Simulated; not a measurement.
Excited configurations of Rf I: one electron is placed in a higher orbital outside [Rn] 5f14 6d1 7s2. The ground configuration is [Rn] 5f14 6d2 7s2. All-electron calculation, Dirac Kohn-Sham, PBE, spin-unpolarised, spherical densities, point nucleus; open shells fill j = l - 1/2 first. Program: a radial shooting solver on a logarithmic mesh with Libxc functionals. Excitation = E - E(ground); binding = E(ion) - E, where the ion is the core of charge +1; n* = 1/sqrt(2 binding) in atomic units, and the quantum defect is n - n*.

outer orbital,excitation (eV),binding (eV),n*,quantum defect,eigenvalue (eV)
6f5/2,5.057,0.922,3.841,2.159,-0.429
7p1/2,0.895,5.085,1.636,5.364,-2.620
7d3/2,4.441,1.538,2.974,4.026,-0.722
7f5/2,5.335,0.645,4.592,2.408,-0.367

The Delta-SCF ionisation energy is 5.980 eV (NIST Atomic Spectra Database: 6.02 eV, theoretical). Self-interaction in the functional shifts the binding energies and quantum defects, so they are the method's values and not measured ones. Spin polarisation and multiplet splitting are left out, so open shells lie too high by an amount that depends on their filling.

Beside tabulated values, note that spin-unpolarised runs miss the spin-polarisation part of the exchange energy of open shells.

Time and hardware: 6 timed runs behind this needed 0.26 to 0.36 s of wall time each (median 0.29 s), on one thread (processor not recorded).
